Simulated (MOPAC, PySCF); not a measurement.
C₄H₁₂FInN₂, SMILES `C[N](C)[In]([F])[N](C)C` (C–N–In–F torsion 180°, F–In–N–C torsion 180°), neutral singlet in the gas phase. 

Cartesian coordinates (Å):
```xyz
20

C      2.1787     1.3009     0.6333
N      1.8608    -0.0490     0.2455
C      3.0094    -0.8890     0.0022
In     0.0125    -0.7833     0.0203
F      0.0432    -2.6692    -0.5322
N     -1.8586    -0.0982     0.2085
C     -2.2192     1.2393     0.6018
C     -2.9800    -0.9676    -0.0574
H      1.2698     1.8964     0.8076
H      2.7713     1.8277    -0.1419
H      2.7750     1.3337     1.5676
H      3.6503    -0.4878    -0.8085
H      2.6961    -1.9016    -0.2907
H      3.6489    -0.9824     0.9027
H     -2.8280     1.2490     1.5285
H     -1.3296     1.8586     0.7916
H     -2.8165     1.7546    -0.1774
H     -3.6314    -1.0838     0.8319
H     -3.6181    -0.5788    -0.8761
H     -2.6346    -1.9695    -0.3509
```
Charge 0, multiplicity 1.

All levels are single points at this geometry (CAM-B3LYP-D3(BJ)/def2-SVP); Pople sets use spherical d functions. Orbital energies aren't observables, and empty levels follow the basis.

```tsv
level	HOMO (eV)	LUMO (eV)	gap (eV)	dipole (D)	vertical IE, Delta-SCF (eV)
CAM-B3LYP-D3(BJ)/def2-TZVP in PySCF	-7.35	-0.25	7.10	3.10	7.87
PBE-D3(BJ)/def2-TZVP in PySCF	-4.73	-2.18	2.55	2.97	7.17
TPSSh-D3(BJ)/def2-TZVP in PySCF	-5.29	-1.63	3.66	3.01	7.31
B3LYP/6-311+G** (LANL2DZ on In) in PySCF	-5.85	-1.52	4.33	3.39	–
B3LYP/6-31G* (LANL2DZ on In) in PySCF	-5.47	-0.94	4.53	2.87	7.29
M06-2X/6-31G* (LANL2DZ on In) in PySCF	-7.03	0.04	7.07	2.97	–
HF/6-31G* (LANL2DZ on In) in PySCF	-9.03	2.16	11.19	3.15	–
AM1 in MOPAC	-8.77	-1.66	7.11	2.71	–
PM7 in MOPAC	-7.71	-0.74	6.96	4.32	–
```
